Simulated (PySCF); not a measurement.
# Mt⁷⁵⁺: ionisation energy

Mt⁷⁵⁺ [Ar] 3d10 4s2 4p4 (3P) → Mt⁷⁶⁺ [Ar] 3d10 4s2 4p3 (4S), as a difference of total energies. All numbers are calculated (PySCF 2.14, the spin-free X2C one-electron Hamiltonian (Gaussian nucleus), in an uncontracted even-tempered set (17 s from 14 bohr⁻², ratio 2.5; 14 p from 18 bohr⁻², ratio 2.5; 7 d from 32 bohr⁻², ratio 2.5; 4 f from 87 bohr⁻², ratio 2.7; 4 g from 130 bohr⁻², ratio 2.7)). Correlated levels: outer shells: [Ne] frozen; virtual orbitals above 40 to 60 times the deepest correlated orbital energy dropped. The calculations carry no spin-orbit coupling.

```json
{"method": "UHF", "ionisation energy (eV)": "6236.5"}
{"method": "LDA", "ionisation energy (eV)": "6241.0"}
{"method": "PBE", "ionisation energy (eV)": "6240.4"}
{"method": "PBE0", "ionisation energy (eV)": "6239.9"}
{"method": "r2SCAN", "ionisation energy (eV)": "6239.2"}
{"method": "BLYP", "ionisation energy (eV)": "6240.8"}
{"method": "r2SCANh", "ionisation energy (eV)": "6239.1"}
{"method": "MP2 (outer shells)", "ionisation energy (eV)": "6238.3"}
{"method": "SCS-MP2 (outer shells)", "ionisation energy (eV)": "6238.3"}
```

Spin-orbit coupling is strong in these open shells (close to jj coupling). The scalar numbers leave it out and a first-order estimate fails, so it can dominate the gap to the real levels.

Breit and QED terms and the two-electron picture change are absent.

For comparison: 6030 ± 100 eV (theoretical estimate listed by NIST; NIST Atomic Spectra Database, ionization energies).
